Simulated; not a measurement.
The numbers below are computed, except where a source is named.
Species: Pa89+. Configuration: [He]. Code: a radial shooting solver on a logarithmic mesh with Libxc functionals. Model: non-relativistic Kohn-Sham, LB94 model potential, spin-polarised, spherical densities, point nucleus; relativity is left out, which matters for an element this heavy.

Normalised radial functions P(r) = r R(r), r in bohr:

```
   r/bohr * 1s (the largest magnitude, 7, reaches the edge; | marks zero)
0.0006419 |       *
0.0006898 |        *
0.0007472 |        *
 0.000803 |         *
0.0008699 |          *
0.0009349 |           *
 0.001013 |            *
 0.001088 |            *
 0.001179 |             *
 0.001267 |              *
 0.001373 |               *
 0.001475 |                 *
 0.001585 |                  *
 0.001717 |                   *
 0.001845 |                    *
 0.001999 |                      *
 0.002148 |                       *
 0.002327 |                         *
 0.002501 |                          *
 0.002709 |                            *
 0.002911 |                             *
 0.003154 |                               *
 0.003389 |                                 *
 0.003672 |                                   *
 0.003946 |                                    *
  0.00424 |                                      *
 0.004593 |                                        *
 0.004936 |                                          *
 0.005348 |                                            *
 0.005747 |                                             *
 0.006225 |                                               *
  0.00669 |                                                *
 0.007247 |                                                  *
 0.007788 |                                                   *
 0.008437 |                                                    *
 0.009067 |                                                     *
 0.009744 |                                                      *
  0.01056 |                                                      *
  0.01134 |                                                      *
  0.01229 |                                                      *
  0.01321 |                                                     *
  0.01431 |                                                    *
  0.01537 |                                                   *
  0.01665 |                                                 *
   0.0179 |                                               *
  0.01939 |                                            *
  0.02083 |                                          *
  0.02257 |                                       *
  0.02426 |                                    *
  0.02607 |                                *
  0.02824 |                             *
  0.03035 |                         *
  0.03287 |                      *
  0.03533 |                   *
  0.03827 |               *
  0.04113 |            *
  0.04455 |          *
  0.04788 |        *
  0.05186 |     *
  0.05574 |    *
  0.06038 |  *
  0.06489 | *
```

1s: eigenvalue -110913 eV, 0 radial nodes, <r> = 0.0166 bohr, 90 % of the charge inside 0.0294 bohr.

Time and hardware: the calculation behind this needed 0.03 s of wall time on one thread (processor not recorded).
